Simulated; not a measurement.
Reactions of `[CH3][SnH2][F]`.

Gas-phase electronic energies from the program, PBE0-D4/def2-TZVP geometries. CCSD(T)/CBS adds triple-zeta CCSD(T) − MP2 to the extrapolated MP2 energy (def2 sets, frozen cores). def2 core potentials past Kr. For Ga, Mg, Sn outer-core shells are correlated without core-valence functions, which leaves a few kJ/mol of doubt a bond. Scalar relativity is left out up to krypton. One conformer a species, not always the lowest.

Task: Order these by ΔE at CCSD(T)/CBS, lowest first. (Best estimate.)
A. `[CH3][SnH2][F]` + `CC(C)(C)N[Si](F)(F)F` → `[CH3][SnH]([F])[NH]C(C)(C)C` + `F[SiH](F)F`
B. `[CH3][SnH2][F]` + `CC(C)C#N` → `N#[C][SnH2][F]` + `CC(C)C`
C. `[CH3][SnH2][F]` + `C[Si](C)(C)[GaH2]` → `[CH3][SnH2][GaH2]` + `C[Si](C)(C)F`
D. `[CH3][SnH2][F]` + `CCS` → `CCSC` + `[F][SnH3]`
E. `[CH3][SnH2][F]` + `[MgH][SH]` → `C[S][MgH]` + `[F][SnH3]`

Result: C (-138.6 kJ/mol), B (+7.6 kJ/mol), D (+43.8 kJ/mol), A (+62.4 kJ/mol), E (+72.8 kJ/mol).

Largest T1 diagnostic: 0.014, for `N#[C][SnH2][F]`.

Wall times of runs on species here: PBE0-D4/def2-TZVP vibrational analysis (12 runs), 12 s to 4.2 min each. They ran on 2 to 4 threads of various AMD EPYC, Arm Neoverse and Intel Xeon processors (where recorded). Some shared hosts; development build.
